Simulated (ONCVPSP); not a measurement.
**actinium (Ac): ONCV pseudisation with PBE, non-relativistic reference atom.**

Input for ONCVPSP 4.0.1:

```
# ATOM AND REFERENCE CONFIGURATION
# atsym  z   nc   nv     iexc    psfile
  Ac 89.00   14    3        4      upf
#
#   n    l    f
    1    0    2.00
    2    0    2.00
    2    1    6.00
    3    0    2.00
    3    1    6.00
    3    2   10.00
    4    0    2.00
    4    1    6.00
    4    2   10.00
    4    3   14.00
    5    0    2.00
    5    1    6.00
    5    2   10.00
    6    0    2.00
    5    3    1.00
    6    1    6.00
    7    0    2.00
#
# PSEUDOPOTENTIAL AND OPTIMIZATION
# lmax
    3
#
#   l,   rc,      ep,       ncon, nbas, qcut
    0    3.20    0.00    4    8    2.10
    1    2.45    0.00    4    9    3.30
    2    3.50    0.23    4    7    2.70
    3    1.80    0.00    4    8   10.00
#
# LOCAL POTENTIAL
# lloc, lpopt,  rc(5),   dvloc0
    3    5    1.80    0.00
#
# VANDERBILT-KLEINMAN-BYLANDER PROJECTORs
# l, nproj, debl
    0    2    3.30
    1    2    2.80
    2    2    2.00
    3    0    1.30
#
# MODEL CORE CHARGE
# icmod, fcfact, rcfact
    0    0.00    0.00
#
# LOG DERIVATIVE ANALYSIS
# epsh1, epsh2, depsh
   -2.00    5.00    0.02
#
# OUTPUT GRID
# rlmax, drl
    6.00    0.01
#
# TEST CONFIGURATIONS
# ncnf
    4
# nvcnf
#   n    l    f
    4
    5    3    0.00
    6    1    6.00
    7    0    2.00
    6    2    1.00
#
    4
    5    3    0.00
    6    1    6.00
    7    0    1.00
    6    2    1.00
#
    4
    5    3    0.00
    6    1    6.00
    7    0    0.00
    6    2    1.00
#
    5
    5    3    0.00
    6    1    6.00
    7    0    1.00
    6    2    1.00
    7    1    1.00
#
```

Command:

```bash
oncvpspnr.x < Ac.dat > Ac.out
```

The program printed (shortened: citation, most of the input echo, consistency checks and plot data are left out):

```
ONCVPSP  (Optimized Norm-Conservinng Vanderbilt PSeudopotential)
scalar-relativistic version 4.0.1

#   n    l    f        energy (Ha)
    1    0    2.00    -3.4450759E+03
    2    0    2.00    -5.9273196E+02
    2    1    6.00    -5.7271762E+02
    3    0    2.00    -1.4719953E+02
    3    1    6.00    -1.3749123E+02
    3    2   10.00    -1.1936055E+02
    4    0    2.00    -3.6027720E+01
    4    1    6.00    -3.1610945E+01
    4    2   10.00    -2.3398624E+01
    4    3   14.00    -1.2086429E+01
    5    0    2.00    -7.5484731E+00
    5    1    6.00    -5.8987784E+00
    5    2   10.00    -3.0597372E+00
    6    0    2.00    -1.1043707E+00
    5    3    1.00    -9.2663104E-02
    6    1    6.00    -6.6889599E-01
    7    0    2.00    -1.1259232E-01

Reference configufation results
  iterations    27
  all-electron total energy (Ha)   -2.37261306D+04

Begin loop to  construct optimized pseudo wave functions
and semi-local pseudopoentials for all angular momenta

   Wellstate for l =  0  n = 10
     eigenvalue =   3.1874
     asymptotic potential =   3.6874
     half-point radius =  5.2960

Calculating optimized projector #   1

 for l=   0

    Fraction of norm inside rc  0.102732
    Optimizing pswf for qcut=   2.10 a_B^-1,  ecut=   2.20 Ha

optimize: ERROR ps0norm > uunorm, code will stop
```

oncvpspnr.x prints “scalar-relativistic version” in its banner although the run is non-relativistic.

The run stopped because the continuity conditions at rc already need more norm inside rc than the all-electron wave has, so norm conservation cannot be met.

The run took about 0.46 s on one core of a shared server CPU.
